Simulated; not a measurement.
Bh IV, 104 electrons, occupied as [Rn] 5f14 6d4. Method: scalar-relativistic Kohn-Sham, XLYP, spin-unpolarised, spherical densities, finite nucleus; Fermi nuclear charge, rms radius 5.97 fm (estimated from 0.836 A^(1/3) + 0.57 fm); computed with a radial shooting solver on a logarithmic mesh with Libxc functionals.

Normalised radial functions P(r) = r R(r), r in bohr:

```
   r/bohr * 6s, o 6d (the largest magnitude, 1.15, reaches the edge; | marks zero, & curves that meet)
0.0009963                             o  *
 0.001572                             o  *
  0.00246                             o   *
 0.003882                             o   *
 0.006124                             o  *
 0.009585                             o*
  0.01512                           * o
  0.02367                       *     |o
  0.03735                         *   |  o
  0.05845                             |   &
  0.09223                             |  o    *
   0.1455                        *  o |
   0.2278                    *  o     |
   0.3593                             |  o          *
   0.5624                             | *      o
   0.8874  *                     o    |
    1.389           &                 |
    2.191             o            *  |
    3.457                       o     *
    5.411                            o*
```

6s: eigenvalue -126.14 eV, 5 radial nodes at r = 0.0113, 0.0488, 0.127, 0.276, 0.578 bohr, <r> = 1.05 bohr, 90 % of the charge inside 1.48 bohr. 6d: eigenvalue -30.814 eV, 3 radial nodes at r = 0.126, 0.324, 0.782 bohr, <r> = 1.91 bohr, 90 % of the charge inside 2.84 bohr.

Run time: the run behind this took 0.24 s of wall time on one thread (processor not recorded).
